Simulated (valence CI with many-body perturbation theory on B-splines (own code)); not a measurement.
**Ra⁷⁵⁺ in brief**

Calculated by valence CI with perturbative core correlation (CI+MBPT): three valence electrons over a frozen Dirac-Fock core [Ne], radial functions for each j: 11 s, 11 p, 10 d, 8 f, 5 g, 2 h, with the one-electron correlation potential Σ1 (screened to all orders), the two-electron term Σ2, the three-electron term Σ3, Breit, model QED; selected single and double excitations, second order for the rest, scaled by the run's own slope (own B-spline code, finite nucleus).

No measured spectrum was set against this ion. As an estimate, large intervals hold to a few tenths of a per cent, small ones and those within an open d or f shell to about a per cent.

Levels are named by their leading jj configuration (3d3/2^4 stands for four electrons in 3d with j = 3/2), which in mixed levels can hold well under half, so a name can repeat and another be missing.

Rates and lifetimes use the calculated energies. Strong lines usually hold to 10 to 20 %, long lifetimes can be off by a factor of two.

(1) What is the ground level?

(2) Among levels below 5063.9 eV, which E1 lines absorb most strongly from the ground level?

(3) Where does the other parity begin?

(4) How well does LS coupling describe the low levels?

(5) What is the ionisation energy?

Results:

(1) (3s^2 3p1/2) J=1/2, composition 100 % 3s2 3p 2P°, g = 0.637.

(2) to (3s^2 3d3/2) J=3/2 at 1.088 nm, f = 0.657; to (3s 3p1/2 3p3/2) J=1/2 at 1.137 nm, f = 0.262; to (3s 3p1/2 4p1/2) J=3/2 at 0.2490 nm, f = 0.195.

(3) At (3s 3p1/2^2) J=1/2, 224.5 eV.

(4) Among the lowest 20 levels the leading LS term, summed over configurations, holds 59 % on average. For single configurations the figures are 56 % in LS and 93 % in jj coupling. Terms mix most in the J = 3/2 level at 1306.2 eV, where the leading one holds 33 %.

(5) 10365 eV; NIST lists 10360 ± 100 eV (theoretical).

Cost: the calculation behind this took 1.7 min of wall time on one thread of Arm Neoverse N1. The host was shared, so the time is rough.
